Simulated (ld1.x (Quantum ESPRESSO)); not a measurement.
## What one change does to a pseudopotential (Po, TM)

```json
{
  "Element": "polonium (Po)",
  "Generator": "ld1.x (Quantum ESPRESSO) 7.5",
  "Type": "norm-conserving Troullier–Martins (Kleinman–Bylander form)",
  "Functional": "PBEsol",
  "Relativity": "scalar-relativistic",
  "Frozen core": "[Xe] 4f14",
  "Valence charge": "16",
  "Reference configuration": "5d10 6s2 6p3 (charge +1)",
  "Partial waves": "6s (bound): rc 1.80 bohr; 6p (bound): rc 2.10 bohr; 5d (bound): rc 1.15 bohr",
  "Local potential": "all-electron potential smoothed inside 0.95 bohr (lloc = -1)",
  "Core correction": "a·sin(br)/r model core inside 0.80 bohr"
}
```

Change: wave 6p (bound): rc 2.10 bohr becomes 6p (bound): rc 1.66 bohr.

Cutoffs: the cutoffs (Ry, on a coarse ladder) from which the occupation-weighted sum of valence levels, in a spherical-Bessel basis at the reference potential, stays within 10 and 1 mRy of its value at 400 Ry; they do not see the model core or the augmentation charge, which bear on the density cutoff. Errors are all-electron minus pseudo energies relative to the spin-unpolarised reference configuration.

What does the change do?

The potential gets neither clearly harder nor softer (100 Ry and 140 Ry → 100 Ry and 160 Ry); both files keep a bound ghost (p, s); the number of tests that count goes from 6 to 7; of the 6 tests that both files solve, the error grows in 0 and shrinks in 2 by more than 15 % and 0.3 meV (median size 8.9 → 9.4 meV).

| quantity | base | changed |
| --- | --- | --- |
| cutoff, loose | 100 Ry | 100 Ry |
| cutoff, tight | 140 Ry | 160 Ry |
| loose cutoff by channel (10 mRy a level) | s 21 Ry, p 6 Ry, d 50 Ry | s 21 Ry, p 40 Ry, d 50 Ry |
| bound ghosts | s, p | s, p |
| tests counted (converged, no solver errors) | 6 of 7 | 7 of 7 |
| error for 5d10 6s2 6p4, meV [ΔE -9.25 eV] | +7.7 | +8.1 |
| error for 5d10 6s2 6p2, meV [ΔE 17.05 eV] | -5.0 | -4.1 |
| error for 5d10 6s2 6p0, meV [ΔE 77.24 eV] | -61 | -60 |
| error for 5d10 6s0 6p6, meV [ΔE 14.06 eV] | -27 | -20 |
| error for 5d10 6s2 6p3.5, meV [ΔE -5.55 eV] | +3.5 | +3.6 |
| error for 5d10 6s2 6p4.3, meV [ΔE -10.64 eV] | +10 | +11 |

Base: Tests not counted: 5d10 6s2 6p1 (solver errors, printed error -4.1 eV). A true bound ghost makes a file unfit for plane-wave use even where its test errors are small: the radial tests pick states by their node count and pass the ghost by. Where a test does run into it, the solver fails or the error is huge.

Of two timed runs behind this, the shorter took 1.4 s of wall time and the longer 2.2 s, on one thread (processor not recorded).
